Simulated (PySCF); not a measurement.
Spectra and structures to be paired. Computed with TDDFT CAM-B3LYP/def2-SVPD, vertical, gas phase, core orbitals frozen in the response in PySCF. Geometries: GFN2-xTB; one conformer of each isolated species. Triplets are in the Tamm–Dancoff approximation.

A. `O=S(=O)(O)C1=CC=C[SiH2]1`
B. `Cc1ccccp1`
C. `C1CCC(=C1)C#P`
D. `Cc1cccnn1`
E. `CCS(C)(=O)=O`

Lowest singlet levels (six at most, fewer where fewer were computed) with oscillator strengths:

1. 3.78 eV (f 0.001); 4.06 eV (f 0.121); 4.07 eV (f 0.004); 5.85 eV (f 0.576); 6.21 eV (f 0.010); 6.66 eV (f 0.004); T1 2.40 eV
2. 3.63 eV (f 0.004); 4.26 eV (f 0.000); 5.68 eV (f 0.033); 6.09 eV (f 0.000); 6.52 eV (f 0.026); 6.69 eV (f 0.005); T1 2.87 eV
3. 4.78 eV (f 0.012); 5.15 eV (f 0.018); 5.15 eV (f 0.097); 5.76 eV (f 0.000); 6.03 eV (f 0.342); 6.38 eV (f 0.000); T1 3.19 eV
4. 7.73 eV (f 0.024); 8.14 eV (f 0.060); 8.22 eV (f 0.014); 8.58 eV (f 0.001); 8.63 eV (f 0.017); 8.66 eV (f 0.012); T1 7.54 eV
5. 4.39 eV (f 0.115); 5.41 eV (f 0.000); 5.99 eV (f 0.001); 6.34 eV (f 0.003); 6.77 eV (f 0.064); 6.84 eV (f 0.010); T1 2.64 eV

Task: Which spectrum belongs to which structure?

Result: 1 = C, 2 = D, 3 = B, 4 = E, 5 = A.
- A: S1 at 4.39 eV, HOMO→LUMO (98%); Löwdin shares by element: HOMO carbon 83% (atoms not listed hold the other 17%); LUMO carbon 74% (atoms not listed hold the other 26%); HOMO -8.89 and LUMO -1.41 eV.
- B: S1 at 4.78 eV, HOMO→LUMO+1 (40%), HOMO-1→LUMO (36%), HOMO→LUMO (19%); Löwdin shares by element: HOMO carbon 46% or more, phosphorus 30% (atoms not listed hold the other 24%); LUMO carbon 46% or more, phosphorus 34% (atoms not listed hold the other 19%); HOMO -8.06 and LUMO -0.31 eV; point group Cs, 2 of its 6 listed states under f = 0.0005.
- C: S1 at 3.78 eV, HOMO→LUMO+1 (46%), HOMO-1→LUMO (46%); Löwdin shares by element: HOMO carbon 58% or more, phosphorus 27%; LUMO carbon 52% or more, phosphorus 37%; HOMO -7.63 and LUMO -0.67 eV.
- D: S1 at 3.63 eV, HOMO→LUMO (98%); Löwdin shares by element: HOMO nitrogen 77%, carbon 15% or more; LUMO carbon 41% or more, nitrogen 37% (atoms not listed hold the other 22%); HOMO -7.98 and LUMO -0.28 eV; point group Cs, 2 of its 6 listed states under f = 0.0005.
- E: S1 at 7.73 eV, HOMO→LUMO (84%); Löwdin shares by element: HOMO oxygen 52%, carbon 13% or more, sulfur 13% (atoms not listed hold the other 22%); LUMO sulfur 23%, carbon 21% or more, hydrogen 10% or more (atoms not listed hold the other 45%); HOMO -9.69 and LUMO 0.80 eV.
C and D have S1 within 0.15 eV of each other; their strongest listed levels stand at 5.85 eV (f 0.576) and 5.68 eV (f 0.033).

Cost: 5 timed runs behind this (TDDFT CAM-B3LYP/def2-SVPD; inputs of 13 to 15 atoms) needed 32 s to 2.8 min of wall time each (median 69 s), on one thread of various AMD EPYC, Arm Neoverse and Intel Xeon processors (where recorded). Some hosts were shared with other jobs.
